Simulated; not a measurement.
Sb+, configuration [Kr] 4d9 5s2 5p2 6p1 (not the ground configuration). Method: Dirac Kohn-Sham, LDA (Slater exchange, Perdew-Wang correlation), spin-unpolarised, spherical densities, point nucleus; open shells are shared between the two j in proportion to 2j + 1; computed with a radial shooting solver on a logarithmic mesh with Libxc functionals.

Normalised radial functions P(r) = r R(r) (large component), r in bohr:

```
   r/bohr * 4d3/2, o 6p1/2 (the largest magnitude, 1.04, reaches the edge; | marks zero, & curves that meet)
 0.002527                             &
 0.003453                             &
 0.004717                             &
 0.006444                             &
 0.008874                             &
  0.01212                             &
  0.01656                             *o
  0.02263                             *o
  0.03116                             |&
  0.04257                             |o*
  0.05816                             | o*
  0.07945                             |o    *
   0.1094                             o         *
   0.1495                            o|             *
   0.2042                           o |              *
    0.279                           o |          *
   0.3842                            *o
   0.5249            *                |  o
   0.7171  *                          |  o
   0.9796  *                          o
    1.338          *             o    |
    1.843                    *  o     |
    2.518                          &  |
     3.44                            *|    o
    4.699                             *          o
    6.472                             *           o
    8.841                             *      o
    12.08                             * o
     16.5                             &
```

4d3/2: eigenvalue -54.380 eV, 1 radial node at r = 0.373 bohr, <r> = 0.995 bohr, 90 % of the charge inside 1.53 bohr. 6p1/2: eigenvalue -5.077 eV, 4 radial nodes at r = 0.121, 0.372, 0.977, 2.81 bohr, <r> = 6.05 bohr, 90 % of the charge inside 8.60 bohr.

The calculation behind this took 0.08 s (wall time) on one thread (processor not recorded).
